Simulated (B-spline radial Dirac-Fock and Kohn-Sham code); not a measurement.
# Auger decay of the 2p3/2 hole in Rn⁵⁺

System: the Rn⁵⁺ ion, 1s2 2s2 2p6 3s2 3p6 3d10 4s2 4p6 4d10 4f14 5s2 5p6 5d10 6s2 6p1.

The run's input, task.json:

```json
{"items": [{
  "Z": 86,
  "q": 5,
  "cfg": [[1, 0, 2], [2, 0, 2], [2, 1, 6], [3, 0, 2], [3, 1, 6], [3, 2, 10], [4, 0, 2], [4, 1, 6], [4, 2, 10], [4, 3, 14], [5, 0, 2], [5, 1, 6], [5, 2, 10], [6, 0, 2], [6, 1, 1]],
  "A": 222,
  "rrms": 5.6915,
  "do": ["binding", "quiet", "decay"],
  "holes": ["K", "L1", "L2", "L3", "M1", "M2", "M3", "M4", "M5", "N1", "N2", "N3", "N4", "N5", "N6", "N7"]
}]}
```

Run with: `python xray_run.py task.json out`

Level of theory: independent-particle rates on relativistic LDA orbitals of the hole state (multipoles up to L = 3, Coulomb Auger matrix elements, transition energies from Dirac-Fock); a B-spline atomic structure program. Kinetic energies are configuration averages from the vacuum level; the two-hole energies are estimated from single-hole states.

```tsv
transition	kinetic energy (eV)	width (meV)	share (%)
L3-M1M3	6454.5	127	3.0
L3-M2M3	6768.3	219	5.2
L3-M3M3	7391.7	256	6.0
L3-M2M5	7409.7	95.6	2.3
L3-M3M4	7907.9	289	6.8
L3-M3M5	8042.0	382	9.0
L3-M4M5	8548.1	803	18.9
L3-M5M5	8679.4	508	12.0
L3-M3N2	10005.4	51.0	1.2
L3-M3N3	10167.3	103	2.4
L3-M3N4	10398.1	62.0	1.5
L3-M3N5	10428.6	80.3	1.9
L3-M5N3	10816.0	66.3	1.6
L3-M4N5	10949.4	122	2.9
L3-M5N4	11047.3	149	3.5
L3-M5N5	11078.6	178	4.2
```

The listed channels hold 82 % of the non-radiative rate. Summed by principal shells, of 4.24 eV in all: LMM 65.5 %, LMN 26.6 %, LMO 4.3 %, LNN 2.5 %, LNO 0.8 %.

Values without a named source are computed, but for edge energies of neutral atoms, which are taken from tables.
